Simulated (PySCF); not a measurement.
C2H5FGaN (SMILES CC#N.[F][GaH2]), singlet, geometry from GFN2-xTB (such geometries of metal compounds can be far from the true shape); B3LYP/cc-pVDZ, polarisability (PySCF).

Here is a job for PySCF.
```python
from pyscf import gto, scf, dft
from pyscf.prop import polarizability

mol = gto.M(
    atom='''
Ga   -0.799564    0.072482   -0.901725
H    -0.740436   -1.184005   -1.775822
H    -2.061017    0.816238   -0.452771
F     0.600597    1.116111   -1.083515
C     1.904206   -0.436760    2.537731
C     0.804310   -0.562747    1.646067
N    -0.090136   -0.675369    0.935555
H     1.565049   -0.022181    3.486981
H     2.637427    0.235173    2.089647
H     2.359955   -1.412544    2.705397
''',
    basis='cc-pvdz',
    charge=0,
    spin=0,
    verbose=4,
)

mf = dft.RKS(mol)
mf.xc = 'b3lyp'
mf.kernel()
alpha = mf.Polarizability().polarizability()[2, 2]
print('alpha_zz =', alpha)
```

What the program printed (banner, timings and long lists left out):

```
site-packages/pyscf/prop/efg/rhf.py:45: UserWarning: Module EFG is under testing
  warnings.warn('Module EFG is under testing')
site-packages/pyscf/prop/efg/dhf.py:30: UserWarning: Module EFG is under testing
  warnings.warn('Module EFG is under testing')
site-packages/pyscf/prop/zfs/uhf.py:40: UserWarning: Module ZFS is under testing
  warnings.warn('Module ZFS is under testing')
site-packages/pyscf/prop/gtensor/uhf.py:43: UserWarning: Module g-tensor is under testing
  warnings.warn('Module g-tensor is under testing')
site-packages/pyscf/prop/gtensor/uks.py:41: UserWarning: Module g-tensor is under testing
  warnings.warn('Module g-tensor is under testing')
site-packages/pyscf/prop/hfc/uks.py:35: UserWarning: Module HFC is under testing
  warnings.warn('Module HFC is under testing')
site-packages/pyscf/prop/magnetizability/rhf.py:39: UserWarning: Module magnetizability is under testing
  warnings.warn('Module magnetizability is under testing')
site-packages/pyscf/prop/magnetizability/uhf.py:37: UserWarning: Module magnetizability is under testing
  warnings.warn('Module magnetizability is under testing')
site-packages/pyscf/prop/magnetizability/rks.py:37: UserWarning: Module magnetizability is under testing
  warnings.warn('Module magnetizability is under testing')
site-packages/pyscf/prop/magnetizability/uks.py:39: UserWarning: Module magnetizability is under testing
  warnings.warn('Module magnetizability is under testing')
site-packages/pyscf/prop/polarizability/uhf.py:34: UserWarning: Module polarizability is under testing
  warnings.warn('Module polarizability is under testing')
site-packages/pyscf/prop/polarizability/rks.py:29: UserWarning: Module polarizability is under testing
  warnings.warn('Module polarizability is under testing')
site-packages/pyscf/prop/polarizability/uks.py:29: UserWarning: Module polarizability is under testing
  warnings.warn('Module polarizability is under testing')
PySCF version 2.14.0

[INPUT] verbose = 4
[INPUT] num. atoms = 10
[INPUT] num. electrons = 64
[INPUT] charge = 0
[INPUT] spin (= nelec alpha-beta = 2S) = 0
[INPUT] symmetry False subgroup None
[INPUT] Mole.unit = angstrom
[INPUT] Symbol           X                Y                Z      unit          X                Y                Z       unit  Magmom
[INPUT]  1 Ga    -0.799564000000   0.072482000000  -0.901725000000 AA   -1.510956979062   0.136971128961  -1.704013289673 Bohr   0.0
[INPUT]  2 H     -0.740436000000  -1.184005000000  -1.775822000000 AA   -1.399221252768  -2.237445180116  -3.355817225977 Bohr   0.0
[INPUT]  3 H     -2.061017000000   0.816238000000  -0.452771000000 AA   -3.894757668073   1.542466272463  -0.855613187145 Bohr   0.0
[INPUT]  4 F      0.600597000000   1.116111000000  -1.083515000000 AA    1.134963841235   2.109144114614  -2.047546601858 Bohr   0.0
[INPUT]  5 C      1.904206000000  -0.436760000000   2.537731000000 AA    3.598427824754  -0.825356782165   4.795616567819 Bohr   0.0
[INPUT]  6 C      0.804310000000  -0.562747000000   1.646067000000 AA    1.519925619249  -1.063437707421   3.110615812684 Bohr   0.0
[INPUT]  7 N     -0.090136000000  -0.675369000000   0.935555000000 AA   -0.170332353964  -1.276262443021   1.767942724467 Bohr   0.0
[INPUT]  8 H      1.565049000000  -0.022181000000   3.486981000000 AA    2.957513981524  -0.041916015169   6.589439091562 Bohr   0.0
[INPUT]  9 H      2.637427000000   0.235173000000   2.089647000000 AA    4.984014703533   0.444412561892   3.948860527019 Bohr   0.0
[INPUT] 10 H      2.359955000000  -1.412544000000   2.705397000000 AA    4.459668616298  -2.669321298898   5.112459388220 Bohr   0.0

nuclear repulsion = 324.451260917184
number of shells = 41
number of NR pGTOs = 216
number of NR cGTOs = 108
basis = cc-pvdz
ecp = {}

******** <class 'pyscf.dft.rks.RKS'> ********
method = RKS
initial guess = minao
damping factor = 0
level_shift factor = 0
DIIS = <class 'pyscf.scf.diis.CDIIS'>
diis_start_cycle = 1
diis_space = 8
diis_damp = 0
SCF conv_tol = 1e-09
SCF conv_tol_grad = None
SCF max_cycles = 50
direct_scf = True
direct_scf_tol = 1e-13
XC library pyscf.dft.libxc version 7.1.2
    S. Lehtola, C. Steigemann, M. J. T. Oliveira, and M. A. L. Marques,  SoftwareX 7, 1–5 (2018)
XC functionals = b3lyp
    P. J. Stephens, F. J. Devlin, C. F. Chabalowski, and M. J. Frisch,  J. Phys. Chem. 98, 11623 (1994)
radial grids:
    Treutler-Ahlrichs [JCP 102, 346 (1995); DOI:10.1063/1.469408] (M4) radial grids

becke partition: Becke, JCP 88, 2547 (1988); DOI:10.1063/1.454033
pruning grids: <function nwchem_prune>
grids dens level: 3
symmetrized grids: False
atomic radii adjust function: <function treutler_atomic_radii_adjust>
small_rho_cutoff = 0
Set gradient conv threshold to 3.16228e-05
Initial guess from minao.
tot grids = 126344
init E= -2158.55388963968
  HOMO = -0.321487541691053  LUMO = -0.0594740927300084  gap/eV = 7.12975
cycle= 1 E= -2158.6012580117  delta_E= -0.0474  |g|= 0.779  |ddm|= 2.77
  HOMO = -0.116649711731174  LUMO = -0.0245789921411652  gap/eV = 2.50537
cycle= 2 E= -2158.18812005022  delta_E= 0.413  |g|=  1.7  |ddm|= 1.85
  HOMO = -0.256811139915782  LUMO = -0.0318553651410092  gap/eV = 6.12136
cycle= 3 E= -2158.71673282288  delta_E= -0.529  |g|= 0.109  |ddm|= 1.36
  HOMO = -0.261795950270851  LUMO = -0.0360174610152604  gap/eV = 6.14375
cycle= 4 E= -2158.7179140013  delta_E= -0.00118  |g|= 0.0919  |ddm|= 0.137
  HOMO = -0.26402601179598  LUMO = -0.0354468518950739  gap/eV = 6.21996
cycle= 5 E= -2158.71954909299  delta_E= -0.00164  |g|= 0.0381  |ddm|= 0.0766
  HOMO = -0.264256315688097  LUMO = -0.0340921938819183  gap/eV = 6.26308
cycle= 6 E= -2158.71984063511  delta_E= -0.000292  |g|= 0.00429  |ddm|= 0.0251
  HOMO = -0.263841132567779  LUMO = -0.0341131967589492  gap/eV = 6.25122
cycle= 7 E= -2158.71984508751  delta_E= -4.45e-06  |g|= 0.00107  |ddm|= 0.00412
  HOMO = -0.263794100493889  LUMO = -0.0341158607325163  gap/eV = 6.24986
cycle= 8 E= -2158.71984534208  delta_E= -2.55e-07  |g|= 0.00024  |ddm|= 0.00111
  HOMO = -0.263846364763272  LUMO = -0.0340821468426333  gap/eV = 6.25220
cycle= 9 E= -2158.71984535791  delta_E= -1.58e-08  |g|= 5.43e-05  |ddm|= 0.000258
  HOMO = -0.263849595464046  LUMO = -0.0340939582678756  gap/eV = 6.25197
cycle= 10 E= -2158.7198453587  delta_E= -7.92e-10  |g|= 1.14e-05  |ddm|= 6.06e-05
  HOMO = -0.263846942413961  LUMO = -0.0340919068400014  gap/eV = 6.25195
Extra cycle  E= -2158.71984535867  delta_E= 2.96e-11  |g|= 1.5e-05  |ddm|= 1.95e-05
converged SCF energy = -2158.71984535867
Isotropic polarizability 50.5989330914
Polarizability anisotropy 13.912524637
alpha_zz = 55.88414987339956
```
